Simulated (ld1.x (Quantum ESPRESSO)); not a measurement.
Ge (Z = 32) TM: all-electron and pseudo phase curves

Ge, norm-conserving Troullier–Martins (Kleinman–Bylander form), made with ld1.x (Quantum ESPRESSO) 7.5 (PW91, scalar-relativistic). Core [Ne], reference 3s2 3p6 3d10 4s2 4p2. Waves: 3p (bound): rc 0.60 bohr; 3d (bound): rc 0.60 bohr; 3s (bound): rc 0.90 bohr. Local part: the s channel. Core correction: none.

Occupied shells without a wave of their own: 4p, 4s. They enter only through the test configuration that unscreens the potential.

The phase is arctan(r·u′/u) with u = r·R(r), unwrapped; energies in Ry, scanned from -14 to 5 Ry. A pole is an energy at which the radial function vanishes at the test radius. The pseudo phase is shifted by a multiple of π to meet the all-electron one at the reference energy, and phase errors are pseudo minus all-electron; the curves can meet again beyond the range given. Levels narrower than the energy grid can be missing from the lists of poles.

**Question.** For each channel, where are the poles, and over which energies does the pseudopotential scatter like the atom?

**Answer.**

```
channel  radius (bohr)  reference energy (Ry)  poles, all-electron  poles, pseudo  unbroken range about the reference energy with phases within 0.05 rad  phase error 1 Ry above the reference energy (rad)
      s           1.00                 -12.38                -9.62          -9.68                                                             below -0.1                                             -0.001
      p           1.00                  -8.50                -5.42          -5.48                                                        the whole range                                             -0.001
      d           1.00                  -2.16                 1.02           0.95                                                        the whole range                                             -0.001
```

The potential misses its own reference levels by up to 1.0 eV, so it is not fit for use.

Phases in the d channel:

| E (Ry) | all-electron | pseudo |
| --- | --- | --- |
| -14.00 | 1.282 | 1.280 |
| -13.04 | 1.268 | 1.266 |
| -12.08 | 1.252 | 1.250 |
| -11.12 | 1.233 | 1.230 |
| -10.16 | 1.209 | 1.206 |
| -9.20 | 1.180 | 1.176 |
| -8.24 | 1.141 | 1.136 |
| -7.28 | 1.087 | 1.082 |
| -6.32 | 1.006 | 1.000 |
| -5.36 | 0.872 | 0.866 |
| -4.40 | 0.616 | 0.608 |
| -3.44 | 0.066 | 0.060 |
| -2.48 | -0.710 | -0.710 |
| -1.52 | -1.174 | -1.175 |
| -0.56 | -1.394 | -1.397 |
| 0.40 | -1.516 | -1.521 |
| 1.36 | -1.595 | -1.602 |
| 2.32 | -1.653 | -1.661 |
| 3.28 | -1.700 | -1.711 |
| 4.24 | -1.742 | -1.754 |

Timing: the run behind this took 3.2 s of wall time on one thread (processor not recorded).
